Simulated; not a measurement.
One start relaxed at several levels (unnamed code in cc-pVTZ; correlated levels with the program's default frozen cores; HF unrestricted, B3LYP (VWN5) unrestricted, MP2 restricted, CCSD(T) restricted, FCI restricted): [BH2]+, multiplicity 1.

```xyz
3

B      0.0154     0.0119    -0.0092
H     -1.1743    -0.0176     0.0389
H      1.1588     0.0056    -0.0297
```
Charge +1, spin multiplicity 1.

FCI started from a stationary point reached with frozen-core CCSD(T)/cc-pVTZ. Bonds are judged by distance (1.2 times the sum of covalent radii, 1.32 for bridging hydrogen, 1.5 where pieces are held stiffly; atoms across a flat four-ring of two O, N, S or halogen bridges, and doubly bridged s-block atoms, are not joined).

| level | first stationary point | lowering from it (kcal/mol) | final structure | point group | B–H bonds (Å) | lowest mode (cm⁻¹) | rough cost (core-s, shared machine) |
|---|---|---|---|---|---|---|---|
| HF | minimum | 0.0 | same bonds, linear | D∞h | 1.166 | 1046 | 4 |
| B3LYP (VWN5) | minimum | 0.0 | same bonds, linear | D∞h | 1.173 to 1.174 | 1004 | 9 |
| MP2 | minimum | 0.0 | same bonds, linear | D∞h | 1.169 | 1012 | 10 |
| CCSD(T) | minimum | 0.0 | same bonds, linear | D∞h | 1.174 | 997 | 50 |
| FCI | minimum | 0.0 | same bonds, linear | D∞h | 1.174 | 996 | 300 (from a pre-relaxed start) |

No other multiplicity that converged ends lower.
HF, B3LYP (VWN5): At the end point <S²> = 0.00.
FCI: Full CI is exact only within this basis and frozen core, and gives the lowest state of the symmetry of its starting determinant.
